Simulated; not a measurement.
The numbers below are computed, except where a source is named.
The silver ion Ag3+, configuration [Kr] 4d8. Level of theory: Dirac Kohn-Sham, BLYP, spin-unpolarised, spherical densities, point nucleus; open shells are shared between the two j in proportion to 2j + 1 (a radial shooting solver on a logarithmic mesh with Libxc functionals).

Unscreened Slater integrals over Kohn-Sham orbitals (cm^-1). Large and small components are both included.

\begin{tabular}{lr}
integral & value \\ \hline
F0(4d5/2,4d5/2) & 157980 \\
F2(4d5/2,4d5/2) & 79143 \\
F4(4d5/2,4d5/2) & 51903 \\
F0(4d5/2,4d3/2) & 158840 \\
F2(4d5/2,4d3/2) & 79564 \\
G2(4d5/2,4d3/2) & 79520 \\
G4(4d5/2,4d3/2) & 52159 \\
F0(4d5/2,4p3/2) & 174880 \\
F2(4d5/2,4p3/2) & 86971 \\
G1(4d5/2,4p3/2) & 109860 \\
G3(4d5/2,4p3/2) & 67313 \\
F0(4d5/2,4p1/2) & 176840 \\
G3(4d5/2,4p1/2) & 66786 \\
F0(4d3/2,4d3/2) & 159710 \\
F2(4d3/2,4d3/2) & 80007 \\
F0(4d3/2,4p3/2) & 176050 \\
F2(4d3/2,4p3/2) & 87812 \\
G1(4d3/2,4p3/2) & 111140 \\
G3(4d3/2,4p3/2) & 68132 \\
F0(4d3/2,4p1/2) & 178060 \\
G1(4d3/2,4p1/2) & 110610 \\
F0(4p3/2,4p3/2) & 198330 \\
F2(4p3/2,4p3/2) & 104000 \\
F0(4p3/2,4p1/2) & 201250 \\
G2(4p3/2,4p1/2) & 105210 \\
F0(4p1/2,4p1/2) & 204350 \\
\end{tabular}

The run behind this took 0.13 s of wall time on one thread (processor not recorded).
